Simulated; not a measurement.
Spin states of [Hf(OH)4]+, started from a rough parent molecule geometry. Each multiplicity (2, 4) was relaxed separately from this start (or a copy with other small noise):

```xyz
9

Hf     0.0093    -0.2054    -0.0444
O      1.5356    -0.4610    -1.1228
H      2.1901     0.3014    -1.1481
O      0.4403     0.0112     1.7635
H      0.3209     0.9652     2.0537
O     -0.6307     1.4169    -0.5961
H     -1.0736     1.3790    -1.4263
O     -1.2786    -1.4939    -0.1504
H     -1.5133    -1.9134     0.6709
```

Charge 1. Energies are electronic, without zero-point terms. Only these multiplicities were tried. The multiplicity alone is fixed; the spatial state is the one that the search reached.

Task: Which multiplicity is lowest with PBE0/def2-TZVP with def2 ECPs (unrestricted), and by how much?

Result: Doublet < quartet. The doublet lies lowest; the quartet follows 107.1 kcal/mol above it.

```json
[
 {"state": "doublet", "ΔE (kcal/mol)": "0.0", "<S²>": "0.77", "point group": "C2", "bonding": "centre four-coordinate with largest angles of 119° and 117° (bonds: 4 Hf–O, 4 H–O)", "Hessian": "minimum"},
 {"state": "quartet", "ΔE (kcal/mol)": "107.1", "<S²>": "3.77", "point group": "Cs", "bonding": "centre four-coordinate with largest angles of 162° and 121° (bonds: 4 Hf–O, 4 H–O)", "Hessian": "minimum"}
]
```

- doublet: distances Hf1–O2 2.032 Å, Hf1–O4 1.881 Å, Hf1–O6 2.032 Å, Hf1–O8 1.881 Å; angles at Hf1 69, 112, 112, 117, 117, 119°.
- quartet: distances Hf1–O2 2.277 Å, Hf1–O4 2.062 Å, Hf1–O6 2.062 Å, Hf1–O8 1.875 Å; angles at Hf1 61, 61, 119, 121, 121, 162°.

Spin–orbit coupling is left out, which matters for heavy atoms.
